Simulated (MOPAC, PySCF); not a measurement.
Cr2O6 started as a ring, neutral singlet in the gas phase. The multiplicity was assumed; other spin states weren't computed.

Z-matrix (Å, degrees):
```
O
Cr 1 1.7667
O 2 1.5498 1 114.47
O 2 1.5498 3 110.72 1 -131.19
Cr 1 1.7667 2 93.54 3 115.33
O 5 1.5498 1 114.47 2 115.33
O 5 1.5498 6 110.72 1 -131.19
O 5 1.7667 6 114.47 7 -131.19
```
Charge 0, spin multiplicity 1.

All levels are single points at this geometry (r2SCAN-D4/def2-SVP); Pople sets use spherical d functions. Orbital energies aren't observables, and empty levels follow the basis.

| level | HOMO (eV) | LUMO (eV) | gap (eV) | dipole (D) | vertical IE, Delta-SCF (eV) |
|---|---|---|---|---|---|
| PBE-D3(BJ)/def2-SVP in PySCF | -8.37 | -6.49 | 1.88 | 0.00 | – |
| TPSSh-D3(BJ)/def2-SVP in PySCF | -9.24 | -6.32 | 2.92 | 0.00 | 11.75 |
| B3LYP/3-21G in PySCF | -9.53 | -5.64 | 3.89 | 0.00 | – |
| B3LYP/6-311+G** (LANL2DZ on Cr) in PySCF | -10.02 | -6.37 | 3.65 | 0.00 | – |
| B3LYP/6-31G* (LANL2DZ on Cr) in PySCF | -9.81 | -6.15 | 3.66 | 0.00 | 11.96 |
| B3LYP/LANL2DZ in PySCF | -10.16 | -6.51 | 3.65 | 0.00 | – |
| BP86/6-31G* (LANL2DZ on Cr) in PySCF | -8.51 | -6.71 | 1.79 | 0.00 | – |
| SVWN5/6-31G* (LANL2DZ on Cr) in PySCF | -8.62 | -6.89 | 1.72 | 0.00 | – |
| HF/3-21G in PySCF | -14.09 | -2.20 | 11.89 | 0.00 | – |
| HF/6-31G* (LANL2DZ on Cr) in PySCF | -14.38 | -2.63 | 11.75 | 0.00 | – |
| HF/STO-3G in PySCF | -9.73 | 3.09 | 12.83 | 0.00 | – |
| PM6 in MOPAC | -11.80 | -3.09 | 8.71 | 0.00 | – |
| PM7 in MOPAC | -12.85 | -3.34 | 9.51 | 0.00 | – |
